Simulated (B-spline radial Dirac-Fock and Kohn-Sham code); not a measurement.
# Fr²¹⁺: M5-N45N45 lines in intermediate coupling

System: Fr²¹⁺ in the configuration [Kr] 4d10 4f14 5s2 5p4.

Input of the calculation (task.json; shells as n, l, electrons):

```json
{"items": [{
  "Z": 87,
  "q": 21,
  "cfg": [[1, 0, 2], [2, 0, 2], [2, 1, 6], [3, 0, 2], [3, 1, 6], [3, 2, 10], [4, 0, 2], [4, 1, 6], [4, 2, 10], [4, 3, 14], [5, 0, 2], [5, 1, 4]],
  "A": 223,
  "rrms": 5.6951,
  "do": ["binding", "quiet", "double"]
}]}
```

Command: `python xray_run.py task.json out`

Model: relaxed Dirac-Fock hole states (ΔSCF) with Breit and QED corrections and a finite nucleus. Program: an atomic code on a B-spline grid. The two-hole levels come from diagonalising the Coulomb interaction among the jj configurations; intensities are independent-particle Coulomb rates. Kinetic energies are from the vacuum level. The model has no electron correlation. Open outer shells are spectators and are not coupled to the holes.

```
kinetic energy (eV)  J  leading jj holes (weight)  leading LS term (weight)
             1263.0  0                N4N4 (0.99)                ¹S0 (0.52)
             1274.2  2                N4N4 (0.99)                ³F2 (0.60)
             1301.6  4                N4N5 (0.99)                ¹G4 (0.87)
             1302.4  1                N4N5 (1.00)                ³P1 (1.00)
             1304.3  2                N4N5 (0.99)                ³P2 (0.51)
             1308.6  3                N4N5 (1.00)                ³F3 (1.00)
             1326.6  0                N5N5 (0.99)                ³P0 (0.52)
             1335.6  2                N5N5 (1.00)                ¹D2 (0.49)
             1339.5  4                N5N5 (0.99)                ³F4 (0.87)
```

The intensity is shared as follows: 1339.5 eV 26.7 %, 1301.6 eV 21.6 %, 1335.6 eV 19.0 %, 1308.6 eV 10.3 %, 1304.3 eV 9.8 %, 1302.4 eV 6.3 %, 1326.6 eV 5.5 %, 1274.2 eV 0.6 %, 1263.0 eV 0.3 %.

The strongest line, by its leading LS label ³F4, lies at 1339.5 eV. The mean weight of the leading component is 0.99 in jj and 0.71 in LS coupling, so jj labels describe these levels better.
